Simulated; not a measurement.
All-electron atom: the einsteinium ion Es50+ in [Kr] 4d10 4f3. All-electron calculation, scalar-relativistic Kohn-Sham, Wu-Cohen GGA, spin-polarised, spherical densities, finite nucleus; open shells are filled with parallel spins first (spin-orbit coupling, left out, can overturn this in heavy ions); Fermi nuclear charge, rms radius 5.85 fm (estimated from 0.836 A^(1/3) + 0.57 fm). Program: a radial shooting solver on a logarithmic mesh with Libxc functionals.

Local quantities along the radius. ELF = 1/(1 + alpha^2) is the electron localisation function; alpha = (tau - tau_W)/tau_unif compares the Pauli kinetic energy density with that of the uniform gas (summed over spins). tau is taken from the large components.

```
   r/bohr * ELF (the largest magnitude, 1, reaches the edge; | marks zero)
0.0009274 |                                                      *
  0.00117 |                                                      *
 0.001487 |                                                      *
  0.00189 |                                                      *
 0.002403 |                                                      *
 0.003055 |                                                      *
 0.003883 |                                                      *
 0.004897 |                                                     *
 0.006225 |                                                    *
 0.007914 |                                                 *
  0.01006 |                                        *
  0.01279 |                          *
  0.01626 |                  *
  0.02067 |                     *
  0.02607 |                               *
  0.03314 |                                       *
  0.04212 |                                      *
  0.05355 |                           *
  0.06808 |                   *
  0.08654 |                            *
   0.1091 |                                      *
   0.1387 |                                 *
   0.1764 |              *
   0.2242 |                        *
    0.285 |                                         *
   0.3624 |                                       *
    0.457 |                     *
   0.5809 |  *
   0.7385 *
   0.9388 *
```

On this mesh the ELF has minima near r = 0.018, 0.068, 0.18 bohr, which separate the shells, and maxima near 0.037 (0.75), 0.12 (0.72), 0.32 (0.78).

The run behind this took 0.29 s of wall time on one thread of Intel Xeon Platinum 8259CL. The host was shared, so the time is rough.
